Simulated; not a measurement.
Cost and result for the atomization energy of CH$_{4}$ClNSi (`Cl[SiH]1CN1`) (8 atoms, 8 bonds).

Total charge 0; spin multiplicity 1. The geometry is a stationary point of PBE0-D4/def2-TZVP. Program: an electronic-structure code. All runs use 2 threads of an Intel Xeon Platinum 8259CL on a shared host. Times are those of one run each, without the atoms' runs, and a repeat can differ threefold. Electronic energies, without spin–orbit coupling; frozen cores. CCSD(T)/CBS adds CCSD(T) − MP2 in def2-TZVPP to the MP2 limit, and its time is that of the two runs behind it. T1 = 0.011.

CCSD(T)/CBS is a level of theory with its own doubt, some kJ/mol a heavy atom from the limit and from the frozen cores, so smaller differences don't rank the functionals.

```tsv
level	functions	wall time
CCSD(T)/def2-SVP	84	2.9 s
PBE-D4/def2-TZVPP (with forces)	202	3.1 s
PBE0-D4/def2-TZVPP	202	3.6 s
CAM-B3LYP-D4/def2-TZVPP	202	4.3 s
r2SCANh-D4/def2-TZVPP	202	5 s
r2SCAN-D4/def2-TZVPP (with forces)	202	5.5 s
PBE-QIDH/def2-TZVPP	202	7 s
B2PLYP/def2-TZVPP	202	7.5 s
B97M-V/def2-TZVPP	202	8 s
ωB97M-V/def2-TZVPP (with forces)	202	13 s
MP2/def2-QZVPP	374	21 s
CCSD(T)/def2-TZVPP	202	52 s
CCSD(T)/CBS(def2)	–	73 s
```

(1) What atomization energy does each give, and how far from CCSD(T)/CBS? (An estimate is asked.)

Answers

(1) The calculation gave: 
```csv
level,atomization (kcal/mol),difference from CCSD(T)/CBS,per bond
CCSD(T)/def2-SVP,608.3,-53.7,-6.7
PBE-D4/def2-TZVPP (with forces),677.6,15.6,2.0
PBE0-D4/def2-TZVPP,664.6,2.6,0.3
CAM-B3LYP-D4/def2-TZVPP,663.3,1.3,0.2
r2SCANh-D4/def2-TZVPP,659.0,-3.0,-0.4
r2SCAN-D4/def2-TZVPP (with forces),663.6,1.6,0.2
PBE-QIDH/def2-TZVPP,657.9,-4.1,-0.5
B2PLYP/def2-TZVPP,653.3,-8.7,-1.1
B97M-V/def2-TZVPP,666.8,4.8,0.6
ωB97M-V/def2-TZVPP (with forces),666.9,4.9,0.6
MP2/def2-QZVPP,666.3,4.3,0.5
CCSD(T)/def2-TZVPP,639.7,-22.3,-2.8
CCSD(T)/CBS(def2),662.0,0.0,0.0
```

In def2-TZVPP, CCSD(T) changes the Hartree–Fock value by +179.6 kcal/mol (the triples alone add +11.8 kcal/mol) and MP2 changes it by +192.9 kcal/mol; breaking electron pairs costs correlation energy, which Hartree–Fock lacks. From BLYP to BHLYP (50 % exact exchange), in def2-TZVPP and without D4, the atomization energy moves by −16.1 kcal/mol: exact exchange takes away binding that semilocal exchange gives to molecules. The D4 term adds +6.6 kcal/mol with B3LYP and +3.4 kcal/mol with PBE0; it sums over pairs of atoms, weighted by their polarisabilities, and B3LYP, whose exchange is more repulsive, gets the larger term.

B3LYP here is the variant with VWN-RPA as its local correlation; programs differ in this.
